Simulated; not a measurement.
Reaction (cleavage of the Si–Al bond): `[F][AlH][SiH2][SiH2][AlH2]` + HCl → `[AlH2][SiH2][SiH2]Cl` + `[F][AlH2]`

Gas-phase electronic energies from the program, PBE0-D4/def2-TZVP geometries. CCSD(T)/CBS is the MP2 limit (def2-TZVPP, def2-QZVPP) plus CCSD(T) − MP2 in def2-TZVPP, frozen cores. This one scheme is used for every species. DFT in def2-TZVPP. One conformer a species, not always the lowest. Close contacts that the SMILES don't draw, and that count in the energies: Al···F 1.96 Å in `[F][AlH][SiH2][SiH2][AlH2]`; Cl···Al 2.53 Å in `[AlH2][SiH2][SiH2]Cl`.

`[F][AlH][SiH2][SiH2][AlH2]`:

Cartesian coordinates in Å:
```
F 0.153 0.379 -1.857
Al 1.134 -0.978 -1.379
Si 0.922 -1.093 1.034
Si -1.105 0.082 1.167
Al -0.820 1.658 -0.736
H 1.757 -1.631 -2.673
H 1.053 -2.479 1.562
H 2.066 -0.280 1.544
H -1.284 0.607 2.551
H -2.146 -0.971 0.952
H 0.343 2.723 -0.508
H -2.072 1.982 -1.657
```

HCl:

Z-matrix (Å, degrees):
```
Cl
H 1 1.279
```

`[AlH2][SiH2][SiH2]Cl`:

Z-matrix (Å, degrees):
```
Al
Cl 1 2.531
Si 1 2.475 2 85.1
H 1 1.586 2 100.5 3 -117.5
H 1 1.587 2 100.4 3 116.6
Si 2 2.160 1 89.8 3 -3.0
H 3 1.490 1 121.2 2 112.0
H 3 1.490 1 120.4 2 -105.9
H 6 1.484 2 102.8 1 127.3
H 6 1.484 2 102.9 1 -119.5
```

`[F][AlH2]`:

Cartesian coordinates in Å:
```
F 0.366 0.333 -1.516
Al -0.012 -0.012 0.052
H 0.574 0.947 1.157
H -0.928 -1.269 0.306
```

Problem. Is it downhill or uphill in electronic energy at CCSD(T)/CBS, and by how much? (An estimate is asked.)

Solution. Computed: Downhill: ΔE = -42.1 kJ/mol.

Problem. What do these levels give: revPBE-D4, CAM-B3LYP-D4, BLYP, RPA@PBE/def2-TZVPP, MP2/def2-QZVPP, SCS-MP2/def2-QZVPP? (An estimate is asked.)

Solution. Computed: revPBE-D4 -39.3, CAM-B3LYP-D4 -45.8, BLYP -48.7, RPA@PBE/def2-TZVPP -40.4, MP2/def2-QZVPP -53.5, SCS-MP2/def2-QZVPP -55.0 kJ/mol.

Largest T1 diagnostic among the species: 0.014.

In def2-TZVPP, CCSD(T) changes the Hartree–Fock value by +20.1 kJ/mol (the triples alone add +1.6 kJ/mol) and MP2 changes it by +7.4 kJ/mol. Leaving LDA and LC-ωPBE aside and taking each functional with its dispersion term where it has one, the values, not all of them listed here, spread over 16.7 kJ/mol, from ωB97M-V to PBE-D4. LDA lies +9.9 kJ/mol from PBE without D4. At CCSD(T), def2-SVP lies +19.4 kJ/mol from the extrapolated value and def2-TZVPP +2.7 kJ/mol.

Wall times of runs on species here (2 to 12 atoms): CCSD(T)/def2-SVP single point (4 runs), 0.1 to 5 s each; CCSD(T)/def2-QZVPP single point (2 runs), 0.95 to 4.2 s each; CAM-B3LYP-D4/def2-TZVPP single point (4 runs), 0.25 to 6.5 s each; B97M-V/def2-TZVPP single point (4 runs), 0.7 to 15 s each; PBE0-D4/def2-TZVP relaxation (4 runs), 0.65 to 59 s each; PBE0-D4/def2-TZVP vibrational analysis (4 runs), 1.5 s to 3.9 min each. They ran on 2 to 4 threads of Arm Neoverse V1 or Arm Neoverse V2 (where recorded). Some hosts were shared, and the program was a development build.
